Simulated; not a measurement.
## A relaxation, step by step

CH$_{6}$O$_{2}$Si, singlet, PBE0-D4/def2-TZVP. Settings:

```yaml
hamiltonian: {xc: pbe0, dispersion: d4}
relax: {f_tol: 0.005, max_steps: 200}
```

Start, a step off a saddle point along its unstable mode:

```xyz
10
angstrom
Si -0.4975 -0.1331 -0.5307
O 1.4153 0.5403 -0.8012
O -0.2104 -1.2278 -1.5359
H 1.4673 -0.0310 -1.3464
H -1.2022 1.1438 -0.9039
C -0.5828 -0.3634 1.3123
H 1.5100 1.3952 -1.2461
H -0.4686 0.5494 1.8968
H 0.1482 -1.1066 1.6418
H -1.5793 -0.7669 1.5134
```

```
step  energy less the last (meV)  largest force component (eV/Å)
   1                      1355.4                          12.824
   2                        27.5                           0.781
   3                        10.7                           0.289
   4                         2.6                           0.145
   5                         0.8                           0.062
   6                         0.5                           0.043
   7                         0.3                           0.034
   8                         0.0                           0.014
   9                         0.0                           0.009
  10                         0.0                           0.009
  11                         0.0                           0.003
```

Step 5, positions (Å) and forces (eV/Å):

| atom | x | y | z | Fx | Fy | Fz |
| --- | --- | --- | --- | --- | --- | --- |
| Si1 | -0.475 | -0.132 | -0.544 | -0.006 | 0.051 | 0.059 |
| O2 | 1.361 | 0.583 | -0.722 | 0.030 | -0.053 | -0.043 |
| O3 | -0.244 | -1.262 | -1.556 | 0.027 | -0.054 | -0.062 |
| H4 | 1.538 | -0.111 | -1.395 | -0.027 | 0.030 | 0.043 |
| H5 | -1.177 | 1.135 | -0.921 | -0.016 | 0.008 | -0.002 |
| C6 | -0.580 | -0.372 | 1.290 | -0.027 | 0.004 | 0.009 |
| H7 | 1.421 | 1.442 | -1.159 | 0.002 | 0.019 | -0.009 |
| H8 | -0.399 | 0.564 | 1.826 | 0.003 | -0.003 | 0.004 |
| H9 | 0.138 | -1.124 | 1.625 | 0.005 | -0.005 | 0.004 |
| H10 | -1.582 | -0.721 | 1.556 | 0.009 | 0.004 | -0.003 |

Step 6, positions (Å) and forces (eV/Å):

```
atom       x       y       z      Fx      Fy      Fz
 Si1  -0.472  -0.130  -0.542  -0.007  -0.035  -0.030
  O2   1.362   0.584  -0.725   0.014   0.042   0.022
  O3  -0.237  -1.260  -1.558   0.002   0.040   0.032
  H4   1.533  -0.113  -1.396  -0.006  -0.043  -0.027
  H5  -1.179   1.135  -0.919  -0.003  -0.004   0.000
  C6  -0.581  -0.372   1.292   0.001  -0.003   0.001
  H7   1.422   1.441  -1.166   0.001   0.002   0.003
  H8  -0.401   0.562   1.830   0.002   0.000  -0.001
  H9   0.135  -1.125   1.627  -0.001  -0.002   0.001
 H10  -1.583  -0.721   1.555  -0.002   0.001  -0.002
```

Step 7, positions (Å) and forces (eV/Å):

| atom | x | y | z | Fx | Fy | Fz |
| --- | --- | --- | --- | --- | --- | --- |
| Si1 | -0.471 | -0.129 | -0.542 | 0.000 | -0.020 | -0.006 |
| O2 | 1.363 | 0.585 | -0.724 | 0.006 | 0.031 | 0.018 |
| O3 | -0.231 | -1.258 | -1.558 | 0.003 | 0.020 | 0.014 |
| H4 | 1.526 | -0.115 | -1.395 | 0.000 | -0.034 | -0.024 |
| H5 | -1.180 | 1.134 | -0.919 | -0.008 | 0.003 | -0.002 |
| C6 | -0.581 | -0.372 | 1.292 | 0.000 | -0.004 | -0.002 |
| H7 | 1.423 | 1.440 | -1.168 | 0.003 | 0.003 | 0.000 |
| H8 | -0.398 | 0.561 | 1.831 | 0.000 | 0.001 | 0.000 |
| H9 | 0.134 | -1.127 | 1.627 | -0.001 | -0.001 | 0.000 |
| H10 | -1.584 | -0.720 | 1.554 | -0.003 | 0.001 | 0.001 |

Last step (11):

```csv
atom,x (Å),y (Å),z (Å)
Si1,-0.4677,-0.1269,-0.5390
O2,1.3658,0.5894,-0.7266
O3,-0.2138,-1.2527,-1.5556
H4,1.5122,-0.1186,-1.3957
H5,-1.1870,1.1297,-0.9174
C6,-0.5816,-0.3735,1.2941
H7,1.4279,1.4417,-1.1765
H8,-0.3932,0.5578,1.8346
H9,0.1261,-1.1343,1.6289
H10,-1.5887,-0.7126,1.5532
```

Hardware: 4 CPU threads of an Intel Xeon, shared host. Wall time about 22 s.
